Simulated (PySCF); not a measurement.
Compound: C6H9FOSi.
SMILES with atom numbers: `[CH2:1]=[C:2]([CH3:3])[C@:4]1([O:5][SiH3:6])[CH:7]=[C:8]1[F:9]`

Definitions: NICS(0) = −σiso at the ring centroid; NICS(1) = −σiso and NICS(1)zz = −σzz at ±1 Å along the ring normal z. Level: GIAO PBE0/pcSseg-1 (PySCF, non-relativistic, gas phase) on the GFN2-xTB geometry, one conformer.

Ring bond lengths (Å), with Mayer bond orders in brackets: C4–C7 1.530 (0.83), C7–C8 1.299 (1.66), C8–C4 1.487 (1.03).

Give the NICS values of each ring in ppm.

```tsv
ring	type	NICS(0)	NICS(1), two faces	NICS(1)zz, two faces	rms pucker (Å)	centre to ring atoms, mean (Å)
C4–C7–C8	3-membered carbocycle; formal bonds 1 double, 2 single	-29.7	-5.5 / -7.0	-11.2 / -18.5	0.00	0.83
```

What can be read from them?

- C4–C7–C8: mean NICS(1)zz -14.8 ppm, shielded. C4 has four or more neighbours, so the value isn't read as a sign of a π ring current. The two faces differ by 7.3 ppm, so no symmetry operation interchanges them. NICS(0) lies 23 ppm below the mean NICS(1).

What is the mean of the two in-plane components of NICS at the second NICS(1) probe listed for ring C4–C7–C8, 1 Å off the ring?

The isotropic value is a third of the trace: (3 × -7.0 − (-18.5))/2 = -1.2 ppm.

What are the shieldings of the ring atoms and their hydrogens in the same run (means over atoms taken as equivalent)?

```csv
atoms,environment,σ isotropic (ppm)
C4,sp3 carbon bound to oxygen,112.6
C7,alkene CH carbon,89.4
C8,vinylic C–F carbon,17.2
H on C7,vinylic hydrogen,25.83
```

Shape of the structure used: `[CH2:1]=[C:2]([CH3:3])[C@:4]1([O:5][SiH3:6])[CH:7]=[C:8]1[F:9]`: C1–C2–C4–O5 1°, C2–C4–O5–Si6 176°.

Timing: the PBE0/pcSseg-1 NMR shielding run behind this (18 atoms in its input) took 81 s of wall time on one thread of Arm Neoverse N1, with a peak memory of 0.82 GiB. The host was shared with other jobs.
